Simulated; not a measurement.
Values are calculated unless marked as measured or tabulated.
The thulium ion Tm4+, configuration [Xe] 4f11.

Code: a radial shooting solver on a logarithmic mesh with Libxc functionals. Model: scalar-relativistic Kohn-Sham, HCTH/407, spin-polarised, spherical densities, point nucleus; open shells are filled with parallel spins first (spin-orbit coupling, left out, can overturn this in heavy ions).

Energy parts (eV):
| part | energy |
|---|---|
| total | -369319.39 |
| kinetic | 401441.21 |
| electron-nucleus | -904175.19 |
| Hartree | 141351.48 |
| exchange-correlation | -7936.90 |

Orbitals (lengths in bohr, moments of r in powers of bohr; r(90%) holds 90 % of the orbital's charge):
1s up: occ. 1; eigenvalue (eV) -59331.32; r(90%) 0.0363; <r> 0.02002; <r^4> 8.084e-07; <1/r> 79.07
1s down: occ. 1; eigenvalue (eV) -59331.32; r(90%) 0.0363; <r> 0.02002; <r^4> 8.084e-07; <1/r> 79.07
2s up: occ. 1; eigenvalue (eV) -10066.49; r(90%) 0.131; <r> 0.08488; <r^4> 0.0001249; <1/r> 18.42
2s down: occ. 1; eigenvalue (eV) -10066.42; r(90%) 0.131; <r> 0.08488; <r^4> 0.0001248; <1/r> 18.42
2p up: occ. 3; eigenvalue (eV) -8897.989; r(90%) 0.123; <r> 0.07541; <r^4> 0.00009535; <1/r> 16.97
2p down: occ. 3; eigenvalue (eV) -8897.940; r(90%) 0.123; <r> 0.07541; <r^4> 0.00009534; <1/r> 16.97
3s up: occ. 1; eigenvalue (eV) -2309.655; r(90%) 0.324; <r> 0.2210; <r^4> 0.004692; <1/r> 6.801
3s down: occ. 1; eigenvalue (eV) -2307.982; r(90%) 0.324; <r> 0.2209; <r^4> 0.004684; <1/r> 6.805
3p up: occ. 3; eigenvalue (eV) -1955.704; r(90%) 0.329; <r> 0.2203; <r^4> 0.004966; <1/r> 6.343
3p down: occ. 3; eigenvalue (eV) -1954.029; r(90%) 0.329; <r> 0.2202; <r^4> 0.004955; <1/r> 6.347
3d up: occ. 5; eigenvalue (eV) -1518.696; r(90%) 0.311; <r> 0.1998; <r^4> 0.003878; <1/r> 6.013
3d down: occ. 5; eigenvalue (eV) -1517.413; r(90%) 0.310; <r> 0.1996; <r^4> 0.003865; <1/r> 6.016
4s up: occ. 1; eigenvalue (eV) -502.3403; r(90%) 0.713; <r> 0.4965; <r^4> 0.1125; <1/r> 2.882
4s down: occ. 1; eigenvalue (eV) -499.0439; r(90%) 0.713; <r> 0.4966; <r^4> 0.1126; <1/r> 2.881
4p up: occ. 3; eigenvalue (eV) -385.5967; r(90%) 0.765; <r> 0.5263; <r^4> 0.1482; <1/r> 2.637
4p down: occ. 3; eigenvalue (eV) -382.3589; r(90%) 0.765; <r> 0.5265; <r^4> 0.1485; <1/r> 2.635
4d up: occ. 5; eigenvalue (eV) -230.4916; r(90%) 0.850; <r> 0.5664; <r^4> 0.2242; <1/r> 2.338
4d down: occ. 5; eigenvalue (eV) -227.2953; r(90%) 0.851; <r> 0.5670; <r^4> 0.2258; <1/r> 2.336
5s up: occ. 1; eigenvalue (eV) -102.8223; r(90%) 1.68; <r> 1.175; <r^4> 3.484; <1/r> 1.132
5s down: occ. 1; eigenvalue (eV) -101.3586; r(90%) 1.69; <r> 1.183; <r^4> 3.586; <1/r> 1.122
5p up: occ. 3; eigenvalue (eV) -73.6159; r(90%) 1.95; <r> 1.350; <r^4> 6.306; <1/r> 0.9689
5p down: occ. 3; eigenvalue (eV) -72.5842; r(90%) 1.97; <r> 1.361; <r^4> 6.524; <1/r> 0.9584
4f up: occ. 7; eigenvalue (eV) -59.4394; r(90%) 1.17; <r> 0.7014; <r^4> 0.9211; <1/r> 1.821
4f down: occ. 4; eigenvalue (eV) -56.4669; r(90%) 1.20; <r> 0.7119; <r^4> 1.014; <1/r> 1.805

The highest occupied level is 4f down at -56.467 eV. The density falls to 0.001 e/bohr^3 at r = 2.94 bohr. Summed over all electrons, <r^2> = 29.62 bohr^2, which gives a Langevin (diamagnetic) susceptibility term of -23.5 x 10^-6 cm^3/mol.

Time and hardware: the calculation behind this took 0.32 s on one thread (processor not recorded).
